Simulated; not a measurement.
Consider the ligand exchange at a B–O bond: `BOB[SiH3]` + CH₃OH → `COB[SiH3]` + `BO`.

Program: an electronic-structure code. Geometries: PBE0-D4/def2-TZVP. ΔE: electronic, gas phase. CBS: MP2 limit from def2 TZ/QZ plus the TZ coupled-cluster correction, frozen cores. This one scheme is used for every species. DFT in def2-TZVPP. B3LYP here is the variant with VWN-RPA as its local correlation; programs differ in this. Each species was taken in one conformer, which may not be the lowest.

`BOB[SiH3]`:

```xyz
10

B     0.532   -1.373   -1.814
O     0.251   -0.942   -0.547
B    -0.027    0.355   -0.209
Si   -0.426    0.851    1.717
H     0.542   -0.585   -2.718
H     0.759   -2.537   -1.960
H    -0.026    1.182   -1.084
H     0.554    1.880    2.169
H    -0.377   -0.301    2.656
H    -1.780    1.471    1.790
```

CH₃OH:

Cartesian coordinates in Å:
```
C 0.048 -0.206 -0.286
O -0.337 0.941 0.435
H -0.178 -0.015 -1.336
H -0.506 -1.101 0.024
H 1.122 -0.412 -0.201
H -0.149 0.794 1.364
```

`COB[SiH3]`:

```xyz
11

C     2.050    0.288   -0.503
O     0.804    0.373    0.164
B    -0.287   -0.282   -0.260
Si   -2.018   -0.084    0.772
H     2.795   -0.099    0.195
H     2.348    1.290   -0.816
H     1.986   -0.367   -1.376
H    -0.205   -0.972   -1.249
H    -3.076    0.480   -0.116
H    -2.500   -1.423    1.220
H    -1.898    0.794    1.969
```

`BO`:

```xyz
5

B    -0.328   -0.119   -0.235
O     0.492    0.749    0.389
H    -1.247    0.348   -0.842
H    -0.130   -1.303   -0.172
H     1.213    0.324    0.861
```

```json
{"species": "`BOB[SiH3]`", "B3LYP-D4 energy (Eh)": "-418.16757"}
{"species": "CH₃OH", "B3LYP-D4 energy (Eh)": "-115.78095"}
{"species": "`COB[SiH3]`", "B3LYP-D4 energy (Eh)": "-432.00393"}
{"species": "`BO`", "B3LYP-D4 energy (Eh)": "-101.96334"}
```

(1) Work out ΔE.

(2) What do rigid-rotor, harmonic-oscillator terms from PBE0-D4/def2-TZVP frequencies (298.15 K, 1 bar) make of the CCSD(T)/CBS value? (An estimate is asked.)

Largest T1 diagnostic among the species: 0.014.

Results:

(1) ΔE = (-432.00393) + (-101.96334) − (-418.16757) − (-115.78095) = -0.01875 Eh = -49.2 kJ/mol. CCSD(T)/CBS gives -45.8 kJ/mol.

(2) The program gave: ΔZPE = +3.3 kJ/mol, ΔH = -43.7 kJ/mol, ΔS = -12 J/(mol·K), ΔG = -40.1 kJ/mol.

From BLYP to BHLYP (50 % exact exchange), in def2-TZVPP and without D4, ΔE moves by +11.0 kJ/mol. In def2-TZVPP, CCSD(T) changes the Hartree–Fock value by −17.0 kJ/mol (the triples alone add −3.1 kJ/mol) and MP2 changes it by −16.9 kJ/mol. Leaving LDA and LC-ωPBE aside and taking each functional with its dispersion term where it has one, the values, not all of them listed here, spread over 13.7 kJ/mol, from PBE-D4 to BHLYP-D4. LDA lies −6.6 kJ/mol from PBE without D4.

Wall times of runs on species here (5 to 11 atoms): BHLYP-D4/def2-TZVPP single point (4 runs), 0.66 to 3.2 s each; PBE0-D4/def2-TZVPP single point (4 runs), 0.65 to 3.2 s each; LC-wPBE/def2-TZVPP single point (2 runs), 2.3 to 3 s each; B3LYP-D4/def2-TZVPP single point (4 runs), 0.85 to 5 s each; CCSD(T)/def2-TZVPP single point (4 runs), 2.5 s to 3.2 min each; PBE0-D4/def2-TZVP vibrational analysis (4 runs), 13 s to 2.1 min each. They ran on 2 threads of Arm Neoverse V1 or Intel Xeon Platinum 8488C (where recorded). Some hosts were shared with other jobs. The program was a development build.
